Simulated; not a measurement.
Results of a calculation; reference values are marked as such.
Po68+, configuration [Ne] 3s2 3p4. Code: a radial shooting solver on a logarithmic mesh with Libxc functionals. Model: non-relativistic Kohn-Sham, LB94 model potential, spin-polarised, spherical densities, point nucleus; open shells are filled with parallel spins first (spin-orbit coupling, left out, can overturn this in heavy ions); relativity is left out, which matters for an element this heavy.

Unscreened Slater integrals over Kohn-Sham orbitals (hartree). They are taken over the spin-up orbitals. Empty in this configuration: 3d.

F0(3p,3p): 5.4271
F2(3p,3p): 2.7299
F0(3p,3s): 5.2439
G1(3p,3s): 3.3115
F0(3p,2p): 7.1375
F2(3p,2p): 1.8820
G0(3p,2p): 0.73034
G2(3p,2p): 0.81970
F0(3p,3d): 5.7747
F2(3p,3d): 2.7417
G1(3p,3d): 2.7376
G3(3p,3d): 1.8837
F0(3s,3s): 5.0977
F0(3s,2p): 6.6726
G1(3s,2p): 0.70016
F0(3s,3d): 5.5521
G2(3s,3d): 1.9099
F0(2p,2p): 14.423
F2(2p,2p): 6.9333
F0(2p,3d): 7.9803
F2(2p,3d): 2.6217
G1(2p,3d): 2.5528
G3(2p,3d): 1.4822
F0(3d,3d): 6.3832
F2(3d,3d): 3.3359
F4(3d,3d): 2.1669

Derived for the open shells (J is the average intra-shell exchange parameter used in DFT+U). 3p: J = F2/5 = 0.5460 hartree.

Time and hardware: the run behind this took 0.07 s on one thread (processor not recorded).
